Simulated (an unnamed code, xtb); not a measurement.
# Ranking isomers of C4H4Cl3F

6 gas-phase structures of C4H4Cl3F, from a drawn sample of its isomers (lower ones may exist). Each was relaxed with GFN2-xTB; where two conformers were screened, the lower at r2SCAN-D4/def2-SVP is listed:

A. `C/C(=C/Cl)C(F)(Cl)Cl`, a singlet
B. `F[C@@H]1C[C@]1(Cl)C(Cl)Cl`, a singlet
C. `C=C[C@H](F)C(Cl)(Cl)Cl`, a singlet
D. `C=C[C@](F)(Cl)C(Cl)Cl`, a singlet
E. `F[C@@H]1C[C@H]1C(Cl)(Cl)Cl`, a singlet
F. `C=CC(Cl)(Cl)[C@H](F)Cl`, a singlet

Question: Which do you expect lowest at r2SCAN-D4/def2-SVP, and how would the others follow?

Answer: Calculated order at r2SCAN-D4/def2-SVP: A (0.0), D (11.8), F (21.9), B (37.8), C (39.0), E (43.7) kJ/mol. Less than 1 kcal/mol parts B and C, so the order within that pair means little. CCSD(T)/def2-SVP + ΔMP2/def2-TZVPP after further relaxation puts D lowest instead.

Energies above the lowest of each column, in kJ/mol; the last columns are at PBE-D3(BJ)/def2-SVP geometries (a dash: not run or not comparable):

```tsv
structure	GFN2-xTB	HF/STO-3G	r2SCAN-D4/def2-SVP	PBE-D3(BJ)/def2-SVP	CCSD(T)/def2-SVP + ΔMP2/def2-TZVPP
A	0.0	0.0	0.0	0.0	5.2
D	35.6	27.9	11.8	15.7	0.0
F	38.2	42.3	21.9	25.2	7.8
B	9.1	10.9	37.8	40.1	39.6
C	44.2	67.3	39.0	40.8	24.7
E	1.6	29.5	43.7	43.2	–
```

CCSD(T)/def2-SVP + ΔMP2/def2-TZVPP puts D lowest of those it was run on; GFN2-xTB picks A, HF/STO-3G picks A, r2SCAN-D4/def2-SVP picks A, PBE-D3(BJ)/def2-SVP picks A. CCSD(T)/def2-SVP + ΔMP2/def2-TZVPP orders those it was run on as D (0.0), A (5.2), F (7.8), C (24.7), B (39.6) kJ/mol. Less than 1 kcal/mol parts A and F, so the order within that pair means little. Flexible structures stand in one conformer each, not always the lowest. A keeps a small imaginary mode. Frequencies (GFN2-xTB) were run for A, B, C, D, F alone. ΔMP2 is the change of the MP2 energy from the smaller to the larger basis.

Over these structures GFN2-xTB departs from r2SCAN-D4/def2-SVP by 20.7 kJ/mol on average once a common shift is removed. The r2SCAN-D4/def2-SVP energy: about 2.2 s on a shared host (unnamed code).

Hardware for the timed runs behind this: 4 threads of Arm Neoverse V2. The machines were shared, and the unnamed code was a development build.
